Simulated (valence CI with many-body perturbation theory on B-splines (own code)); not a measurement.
# From CI to CI+MBPT in Ds XXIX

Computed by relativistic CI+MBPT: four valence electrons over a frozen Dirac-Fock core [Xe] 4f14 5d10, a basis of 8 s, 8 p, 9 d, 9 f, 6 g, 3 h, 2 i functions for each j, with the one-electron correlation potential Σ1, the two-electron term Σ2, the three-electron term Σ3, Breit, model QED; selected CI, second order for the rest, scaled by the run's own slope (own B-spline code, finite nucleus).

No measured spectrum was set against this ion. As an estimate, large intervals hold to a few tenths of a per cent, small ones and those within an open d or f shell to about a per cent. Core correlation moves these levels by up to 20000 cm⁻¹, and in measured spectra 5 to 20 % of such shifts remained as error; rates that hang on mixing are uncertain with them. The start configuration was taken from a lighter ion of the sequence.

Each rung adds one term. CI alone is the Dirac-Coulomb CI over the frozen core; QED comes last and gives the full result, which names the levels. Energies are above (5f5/2^4) J=4 on the same rung, in eV.

Levels are named by their leading jj configuration (3d3/2^4 stands for four electrons in 3d with j = 3/2), which in mixed levels can hold well under half, so a name can repeat and another be missing. Letters in brackets count levels of one name in rising energy.

| Level | CI alone | + Σ1 | + Σ2 | + Σ3 | + Breit | Full |
| --- | --- | --- | --- | --- | --- | --- |
| (5f5/2^3 6s) J=4 | -0.8428 | -1.1767 | 0.4032 | 0.4796 | 1.114 | 1.832 |
| (5f5/2^4) J=2 | 2.440 | 2.429 | 2.350 | 2.392 | 2.431 | 2.433 |
| (5f5/2^3 6s) J=5 | 0.5173 | 0.1868 | 1.916 | 1.973 | 2.593 | 3.308 |
| (5f5/2^3 6s) J=1 | 2.683 | 2.358 | 3.852 | 3.944 | 4.612 | 5.329 |
| (5f5/2^3 5f7/2) J=5 [a] | 5.610 | 5.775 | 5.859 | 5.867 | 5.673 | 5.693 |
| (5f5/2^3 6s) J=2 [a] | 3.236 | 2.912 | 4.473 | 4.568 | 5.231 | 5.948 |
| (5f5/2^3 5f7/2) J=4 [a] | 7.237 | 7.388 | 7.549 | 7.558 | 7.177 | 7.235 |
| (5f5/2^3 6s) J=2 [b] | 4.664 | 4.348 | 5.770 | 5.858 | 6.520 | 7.240 |
| (5f5/2^4) J=0 | 7.410 | 7.365 | 7.236 | 7.284 | 7.378 | 7.413 |
| (5f5/2^3 5f7/2) J=1 [a] | 7.529 | 7.696 | 7.709 | 7.757 | 7.606 | 7.623 |
| (5f5/2^3 5f7/2) J=6 [a] | 7.956 | 8.140 | 8.129 | 8.121 | 7.875 | 7.896 |
| (5f5/2^3 6s) J=3 | 5.469 | 5.158 | 6.679 | 6.759 | 7.409 | 8.128 |
| (5f5/2^3 5f7/2) J=3 [a] | 8.320 | 8.480 | 8.538 | 8.568 | 8.399 | 8.420 |
| (5f5/2^3 5f7/2) J=7 | 8.727 | 8.903 | 8.752 | 8.735 | 8.479 | 8.497 |
| (5f5/2^3 5f7/2) J=2 [a] | 8.541 | 8.709 | 8.622 | 8.652 | 8.517 | 8.536 |
| (5f5/2^3 5f7/2) J=3 [b] | 8.778 | 8.940 | 8.872 | 8.915 | 8.761 | 8.782 |
| (5f5/2^3 5f7/2) J=8 | 9.216 | 9.386 | 9.150 | 9.144 | 8.869 | 8.886 |
| (5f5/2^2 5f7/2 6s) J=6 [a] | 6.119 | 5.942 | 7.740 | 7.817 | 8.250 | 8.996 |
| (5f5/2^2 5f7/2 6s) J=5 [a] | 6.514 | 6.322 | 8.068 | 8.129 | 8.591 | 9.333 |

Problem. How does the ionisation energy move along the ladder, and which term matters most?

Solution. CI alone 738.23, + Σ1 741.52, + Σ2 743.89, + Σ3 743.81, + Breit 743.65, + QED 743.74 eV. The largest step is Σ1, 3.29 eV.

Time and hardware: the calculation behind this took 8.1 min of wall time on one thread of Intel Xeon at 2.3 GHz. The host was shared, so the time is rough.
